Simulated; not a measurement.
Task: Species: Ac4+. Configuration: [Hg] 6p5. Calculated with a radial shooting solver on a logarithmic mesh with Libxc functionals: Dirac Kohn-Sham, BLYP, spin-unpolarised, spherical densities, finite nucleus; open shells fill j = l - 1/2 first; Fermi nuclear charge, rms radius 5.6697 fm.

Spin-orbit splittings of the eigenvalues, e(l+1/2) - e(l-1/2), with zeta = 2 splitting/(2l+1) and mean radii in bohr:

| shell | occ. | splitting (eV) | zeta (eV) | <r> j=l-1/2 | <r> j=l+1/2 |
|---|---|---|---|---|---|
| 2p | 6 | 3250 | 2167 | 0.04832 | 0.05814 |
| 3p | 6 | 742.1 | 494.7 | 0.1455 | 0.1632 |
| 3d | 10 | 153.1 | 61.26 | 0.1410 | 0.1463 |
| 4p | 6 | 190.1 | 126.8 | 0.3365 | 0.3724 |
| 4d | 10 | 35.25 | 14.10 | 0.3710 | 0.3819 |
| 4f | 14 | ? | ? | 0.3761 | 0.3816 |
| 5p | 6 | 42.77 | 28.51 | 0.7474 | 0.8274 |
| 5d | 10 | 6.212 | 2.485 | 0.9426 | 0.9717 |
| 6p | 5 | 7.515 | 5.010 | 1.742 | 1.934 |

Estimate the 4f splitting.

Result: 8.880 eV (zeta = 2.537 eV).

The calculation behind this needed 0.16 s of wall time on one thread (processor not recorded).
